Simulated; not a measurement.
Results of a calculation; reference values are marked as such.
Task: The mean radii <r> (bohr) of the occupied orbitals of an atom or ion are listed with their occupations. Code: a radial shooting solver on a logarithmic mesh with Libxc functionals. Model: Dirac Kohn-Sham, BLYP, spin-unpolarised, spherical densities, finite nucleus; Fermi nuclear charge, rms radius of each element as measured or else 0.836 A^(1/3) + 0.57 fm.

orbital  occ.      <r>
1s1/2       2  0.01034
2s1/2       2  0.04245
2p1/2       2  0.03319
2p3/2       4  0.04605
3s1/2       2   0.1121
3p1/2       2   0.1038
3p3/2       4   0.1267
3d3/2       4   0.1081
3d5/2       6   0.1145
4s1/2       2   0.2405
4p1/2       2   0.2362
4p3/2       4   0.2783
4d3/2       4   0.2699
4d5/2       6   0.2813
4f5/2       6   0.2608
4f7/2       8   0.2661
5s1/2       2   0.4764
5p1/2       2   0.4847
5p3/2       4   0.5648
5d3/2       4   0.5954
5d5/2       6   0.6182
6s1/2       2   0.9123
5f5/2       6   0.6919
6p1/2       1   0.9521
5f7/2       4   0.7035

Name the element and its charge.

Result: Z = 109, meitnerium, charge +18: Mt18+ in [Hg] 5f(5/2: 6, 7/2: 4) 6p(1/2: 1, 3/2: 0). The 1s radius gives Z: for a bare nucleus <r> = (2 gamma + 1)/(2Z) with gamma = sqrt(1 - (Z/c)^2), 0.01015 bohr for Z = 109, and screening makes it slightly larger (0.01034 here). The occupations add up to 91, and the charge is Z minus that.

Timing: the calculation behind this took 0.2 s (wall time) on one thread (processor not recorded).
